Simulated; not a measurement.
Ho4+, 63 electrons, occupied as [Xe] 4f9.

Method: scalar-relativistic Kohn-Sham, exchange-only B88, spin-polarised, spherical densities, finite nucleus; open shells are filled with parallel spins first (spin-orbit coupling, left out, can overturn this in heavy ions); Fermi nuclear charge, rms radius 5.2022 fm; computed with a radial shooting solver on a logarithmic mesh with Libxc functionals.

Energy parts (eV):
total: -343123.08
kinetic: 371129.91
electron-nucleus: -837633.46
Hartree: 130618.04
exchange: -7237.58

Orbitals (lengths in bohr, moments of r in powers of bohr; r(90%) holds 90 % of the orbital's charge):
orbital,occ.,eigenvalue (eV),r(90%),<r^4>,<r>
1s up,1,-55545.96,0.0376,9.254e-07,0.02074
1s down,1,-55545.96,0.0376,9.254e-07,0.02074
2s up,1,-9335.797,0.136,0.0001447,0.08810
2s down,1,-9335.742,0.136,0.0001447,0.08810
2p up,3,-8277.972,0.127,0.0001095,0.07806
2p down,3,-8277.931,0.127,0.0001095,0.07806
3s up,1,-2128.676,0.337,0.005506,0.2300
3s down,1,-2126.312,0.337,0.005490,0.2298
3p up,3,-1805.360,0.343,0.005804,0.2290
3p down,3,-1803.003,0.342,0.005784,0.2288
3d up,5,-1394.410,0.324,0.004576,0.2080
3d down,5,-1392.607,0.323,0.004552,0.2078
4s up,1,-465.3935,0.743,0.1328,0.5176
4s down,1,-460.2255,0.743,0.1330,0.5178
4p up,3,-358.6342,0.797,0.1742,0.5481
4p down,3,-353.5446,0.797,0.1748,0.5484
4d up,5,-214.3054,0.887,0.2661,0.5915
4d down,5,-209.3142,0.890,0.2694,0.5926
4f up,7,-56.0913,1.23,1.116,0.7383
4f down,2,-51.5287,1.28,1.309,0.7567
5s up,1,-96.9259,1.75,4.040,1.219
5s down,1,-94.5358,1.77,4.236,1.233
5p up,3,-69.8952,2.02,7.232,1.398
5p down,3,-68.1402,2.06,7.668,1.418
5d up,0,-37.2732,2.81,26.37,1.891
5d down,0,-36.4623,2.87,28.46,1.928
6s up,0,-32.6364,3.90,100.6,2.763
6s down,0,-32.2790,3.93,104.5,2.790

The highest occupied level is 4f down at -51.529 eV. Summed over all electrons, <r^2> = 30.82 bohr^2, which gives a Langevin (diamagnetic) susceptibility term of -24.4 x 10^-6 cm^3/mol.

Timing: the run behind this took 0.36 s of wall time on one thread (processor not recorded).
